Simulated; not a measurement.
The same ligand exchange along the group Mg, Zn, Cd.

Program: an electronic-structure code. Geometries: PBE0-D4/def2-TZVP. ΔE: electronic, gas phase. CCSD(T)/CBS is the MP2 limit (def2-TZVPP, def2-QZVPP) plus CCSD(T) − MP2 in def2-TZVPP, frozen cores. This one scheme is used for every species. Elements past krypton have def2 core potentials. For Cd, Mg outer-core shells are correlated without core-valence functions, which leaves a few kJ/mol of doubt a bond. Scalar relativity is left out up to krypton. Each species was taken in one conformer, which may not be the lowest.

| reaction | CCSD(T)/CBS(def2) (eV) |
| --- | --- |
| `C[S][Mg][OH]` + HCl → `C[S][Mg][Cl]` + H₂O | -0.85 |
| `C[S][Zn][OH]` + HCl → `C[S][Zn][Cl]` + H₂O | ? |
| `C[S][Cd][OH]` + HCl → `C[S][Cd][Cl]` + H₂O | -1.24 |

Question: Fill in the missing values. (An estimate is asked.)

Answer: The calculation gave: `C[S][Zn][OH]` + HCl → `C[S][Zn][Cl]` + H₂O: -1.02 eV.

Largest T1 diagnostic: 0.015, for `C[S][Zn][OH]`.

Wall times of runs on species here: PBE0-D4/def2-TZVP vibrational analysis (7 runs), 0.8 s to 3.4 min each. They ran on 2 to 4 threads of Arm Neoverse V2 or Intel Xeon 6975P-C (where recorded). Some shared hosts; development build.
